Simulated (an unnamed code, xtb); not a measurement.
# Ranking isomers of C3H7Be

7 gas-phase structures of C3H7Be, found in a search over its isomers (lower ones may exist). Each was relaxed with GFN2-xTB; where two conformers were screened, the lower at r2SCAN-D4/def2-SVP is listed:

A. a doublet given by its coordinates
B. `[BeH][C](C)C`, a doublet
C. `[Be][CH2]CC`, a doublet
D. a doublet given by its coordinates
E. `[BeH][CH2]C[CH2]`, a doublet
F. `[Be][CH](C)C`, a doublet
G. `[BeH][CH]CC`, a doublet

D (Å):

```yaml
atoms:
  - { symbol: C, position_ang: [-1.5778, 1.0988, -0.0878] }
  - { symbol: C, position_ang: [-2.4450, 0.1362, 0.5451] }
  - { symbol: C, position_ang: [0.7086, -1.1233, 1.3030] }
  - { symbol: Be, position_ang: [-0.6870, -0.2386, 0.7439] }
  - { symbol: H, position_ang: [-1.5534, 1.1108, -1.1662] }
  - { symbol: H, position_ang: [-1.5230, 2.0835, 0.3503] }
  - { symbol: H, position_ang: [-2.9876, 0.4581, 1.4210] }
  - { symbol: H, position_ang: [-3.0225, -0.5104, -0.0985] }
  - { symbol: H, position_ang: [1.6141, -0.9743, 0.7193] }
  - { symbol: H, position_ang: [0.5802, -2.2029, 1.3411] }
  - { symbol: H, position_ang: [0.9908, -0.8476, 2.3180] }
```

Close contacts (Å): C1–C2 1.44, C1–Be4 1.81, C2–Be4 1.81, C3–Be4 1.74, C1–H5 1.08, C1–H6 1.08, C2–H7 1.08, C2–H8 1.08, C3–H9 1.09, C3–H10 1.09, C3–H11 1.09.

A (Å):

```xyz
11

C    -1.7864    1.7500   -1.9926
C    -0.4839    1.7082   -1.3809
C     0.1334    0.3818   -1.0462
Be   -1.8489    2.2213   -0.2730
H    -2.2697    2.5473    0.8849
H    -1.9412    2.5044   -2.7510
H    -2.2211    0.7967   -2.2607
H     0.2268    2.4696   -1.6786
H    -0.6212   -0.3191   -0.6935
H     0.8995    0.4769   -0.2774
H     0.6068   -0.0557   -1.9320
```

Close contacts (Å): C1–C2 1.44, C1–Be4 1.78, C2–C3 1.50, C2–Be4 1.83, C1–H6 1.08, C1–H7 1.08, C2–H8 1.08, C3–H9 1.09, C3–H10 1.09, C3–H11 1.10, Be4–H5 1.27.

Task: Which do you expect lowest at r2SCAN-D4/def2-SVP, and how would the others follow?

Result: Calculated order at r2SCAN-D4/def2-SVP: D (0.0), B (5.4), C (7.0), A (7.5), G (8.9), F (9.8), E (22.1) kcal/mol. Less than 1 kcal/mol parts C and A; G and F, so the order within those pairs means little.

Energies above the lowest of each column, in kcal/mol; the last columns are at PBE0-D3(BJ)/def2-SVP geometries and were run for some of them only (a dash: not run or not comparable):

| structure | GFN2-xTB | HF/STO-3G | r2SCAN-D4/def2-SVP | PBE0-D3(BJ)/def2-SVP | CCSD(T)/def2-SVP + ΔMP2/def2-TZVPP |
| --- | --- | --- | --- | --- | --- |
| D | 31.8 | 13.0 | 0.0 | 0.0 | 0.0 |
| B | 7.5 | 0.0 | 5.4 | 8.7 | – |
| C | 33.8 | 3.0 | 7.0 | 8.3 | 7.1 |
| A | 0.0 | 14.9 | 7.5 | 7.7 | 9.1 |
| G | 11.8 | 3.7 | 8.9 | 11.3 | – |
| F | 34.6 | 6.0 | 9.8 | – | – |
| E | 28.5 | 19.1 | 22.1 | – | – |

CCSD(T)/def2-SVP + ΔMP2/def2-TZVPP puts D lowest of those it was run on; GFN2-xTB picks A, HF/STO-3G picks B. Flexible structures stand in one conformer each, not always the lowest. D keeps a small imaginary mode. Frequencies (PBE0-D3(BJ)/def2-SVP) were run for A, C, D alone. The ΔMP2 step shifts differences by up to 7.5 kcal/mol, which makes them less sure. Open shells are spin-unrestricted. ΔMP2 is the change of the MP2 energy from the smaller to the larger basis.

Over these structures GFN2-xTB departs from r2SCAN-D4/def2-SVP by 13.1 kcal/mol on average once a common shift is removed. The r2SCAN-D4/def2-SVP energy: about 1.8 s on a shared host (unnamed code, xtb 6.7.1).

Hardware used for the timed runs behind this: 2 threads of Intel Xeon Platinum 8488C (Sapphire Rapids). The machines were shared, and the unnamed code was a development build.
